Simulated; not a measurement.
Results at the PBE0-D4/def2-TZVP geometry: HOMO–LUMO gap (B3LYP/def2-TZVPP) 7.00 eV; HOMO–LUMO gap (ωB97M-V/def2-TZVPP) 11.80 eV; HOMO–LUMO gap (PBE0/def2-TZVPP) 7.50 eV.

Each molecule was computed in one conformer, which needn't be the lowest.

(1) Which molecule gave them?
A. `C[N]1[CH2][GeH]1[OH]`
B. `[CH3][GeH2]/[N]=C\O`
C. `O=[C]([AlH2])O[SiH3]`
D. `[CH3][GeH]([NH2])[CH]=O`

Answers

(1) B. The others give `O=[C]([AlH2])O[SiH3]`: 4.76, 9.24, 5.21; `[CH3][GeH]([NH2])[CH]=O`: 4.68, 9.61, 5.14; `C[N]1[CH2][GeH]1[OH]`: 5.67, 10.23, 6.20.

B3LYP here is the variant with VWN-RPA as its local correlation; programs differ in this.

Wall-clock times of runs on species here: PBE0-D4/def2-TZVP relaxation (4 runs), 24 s to 5.6 min each. They ran on 4 threads of various Arm Neoverse and Intel Xeon processors. Shared hosts; development build.
